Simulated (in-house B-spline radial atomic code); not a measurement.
Radial electron density of Hg VI (Hg5+), [Xe] 4f14 5d7. Level of theory: scalar-relativistic (X2C) PBE0, spin-polarised, spherical fractional occupations, Fermi nucleus of rms radius 5.4648 fm; calculated with a B-spline radial code for spherical atoms.

Caution: exact exchange at fractional occupations of open shells leaves self-interaction of up to several eV.

One-electron X2C: radii and densities carry no picture-change correction, so inner-shell <1/r> comes out high (for 1s by about 2 % at Z = 33, 5 % at 54, 10 % at 75, 30 % at 118) and <r> low.

Columns: r (bohr), 4πr²n(r) (electrons per bohr), bar.

```
0.000308    3.915 #
 0.00038    5.199 ##
0.000468    6.861 ##
0.000576     9.01 ###
 0.00071     11.8 ###
0.000875    15.38 #####
 0.00108    19.97 ######
 0.00133    25.67 ########
 0.00164    32.75 ##########
 0.00202    41.29 ############
 0.00249    51.42 ###############
 0.00306     62.8 ###################
 0.00378    75.51 ######################
 0.00465    88.27 ##########################
 0.00573    100.2 ##############################
 0.00706    109.8 ################################
  0.0087    115.2 ##################################
  0.0107    115.4 ##################################
  0.0132    110.6 #################################
  0.0163    103.1 ##############################
  0.0201    97.92 #############################
  0.0247    100.5 ##############################
  0.0305      114 ##################################
  0.0376    133.9 ########################################
  0.0463    148.9 ############################################
   0.057    147.6 ############################################
  0.0703      131 #######################################
  0.0866      117 ###################################
   0.107    122.7 ####################################
   0.131    137.9 #########################################
   0.162    133.7 ########################################
     0.2    102.3 ##############################
   0.246    78.21 #######################
   0.303    83.26 #########################
   0.373    92.17 ###########################
    0.46    76.41 #######################
   0.567    47.67 ##############
   0.699    29.43 #########
   0.861    23.08 #######
    1.06    18.29 #####
    1.31    11.48 ###
    1.61    5.532 ##
    1.99     1.93 #
    2.45   0.4856 
    3.01  0.08014 
    3.71 0.007117 
    4.58 0.0002928
```

On this grid the curve has 4 maxima, near 0.0107, 0.0463, 0.131, 0.373 bohr.

The 5d up radial function P(r) = rR(r), positive near the nucleus:

| r (bohr) | P |
| --- | --- |
| 0.00573 | 0.001148 |
| 0.0087 | 0.003392 |
| 0.0132 | 0.009746 |
| 0.0201 | 0.02691 |
| 0.0305 | 0.06799 |
| 0.0463 | 0.151 |
| 0.0703 | 0.2719 |
| 0.107 | 0.3381 |
| 0.162 | 0.1547 |
| 0.246 | -0.2953 |
| 0.373 | -0.4823 |
| 0.567 | 0.07278 |
| 0.861 | 0.8339 |
| 1.31 | 0.9452 |
| 1.99 | 0.4778 |
| 3.01 | 0.1023 |
| 4.58 | 0.005966 |

Run time: the calculation behind this took 0.67 s of wall time on one thread (processor not recorded).
